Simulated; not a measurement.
Reactions of `N=C=N[SiH2][GaH2]`.

Calculated with an electronic-structure code (gas phase, PBE0-D4/def2-TZVP geometries, no zero-point term in ΔE). CCSD(T)/CBS is the MP2 limit (def2-TZVPP, def2-QZVPP) plus CCSD(T) − MP2 in def2-TZVPP, frozen cores. This one scheme is used for every species, atoms too. Double bonds are as drawn, so ΔE can hold a change between cis and trans. DFT in def2-TZVPP. No spin–orbit coupling; open shells (•) take unrestricted orbitals. Spin–orbit coupling would lower the free atoms: a little for C, Si; clearly for Ga. Bonds to Ga are less sure, by a few kJ/mol each and by 10 to 20 or more in all where they break to atoms, as the def2 sets lack core-valence functions. Scalar relativity is left out up to krypton. Each species was taken in one conformer, which may not be the lowest.

```csv
reaction,CCSD(T)/CBS(def2) (eV)
`N=C=N[SiH2][GaH2]` + `COCC#N` → `N#C[SiH2][GaH2]` + `COCN=C=N`,?
`N=C=N[SiH2][GaH2]` + H₂S → `S[SiH2][GaH2]` + `N=C=N`,0.14
`N=C=N[SiH2][GaH2]` + CH₃NH₂ → `CN[SiH2][GaH2]` + `N=C=N`,0.30
`N=C=N[SiH2][GaH2]` + `B/C=C/O` → `B/C=C\O[SiH2][GaH2]` + `N=C=N`,0.18
`N=C=N[SiH2][GaH2]` + `COC` → `[SiH3][GaH2]` + `COCN=C=N`,?
`N=C=N[SiH2][GaH2]` + `COCF` → `F[SiH2][GaH2]` + `COCN=C=N`,-0.52
`N=C=N[SiH2][GaH2]` → C• + Ga• + 5 H• + 2 N• + Si•,34.57
`N=C=N[SiH2][GaH2]` + NH₃ → `N[SiH2][GaH2]` + `N=C=N`,0.36
`N=C=N[SiH2][GaH2]` + H₂ → `[SiH3][GaH2]` + `N=C=N`,?
`N=C=N[SiH2][GaH2]` + PH₃ → `P[SiH2][GaH2]` + `N=C=N`,0.47
```

**Question.** Fill in the missing values. (An estimate is asked.)

**Answer.** The calculation gave: `N=C=N[SiH2][GaH2]` + `COCC#N` → `N#C[SiH2][GaH2]` + `COCN=C=N`: +0.58 eV; `N=C=N[SiH2][GaH2]` + `COC` → `[SiH3][GaH2]` + `COCN=C=N`: +1.17 eV; `N=C=N[SiH2][GaH2]` + H₂ → `[SiH3][GaH2]` + `N=C=N`: +0.52 eV.

Largest T1 diagnostic: 0.017, for `N=C=N`.

Wall times of runs on species here (2 to 14 atoms): PBE0-D4/def2-TZVPP single point (20 runs), 0.05 to 6.5 s each on 2 to 4 threads, plus one NVIDIA H100 GPU for one of the runs; PBE0-D4/def2-TZVP vibrational analysis (18 runs), 0.15 s to 5.5 min each on 2 to 4 threads, plus one NVIDIA H100 GPU for 3 of the runs. They ran on various AMD EPYC, Arm Neoverse and Intel Xeon processors (where recorded). Some hosts and some GPUs were shared, so the times are rough. The program was a development build.
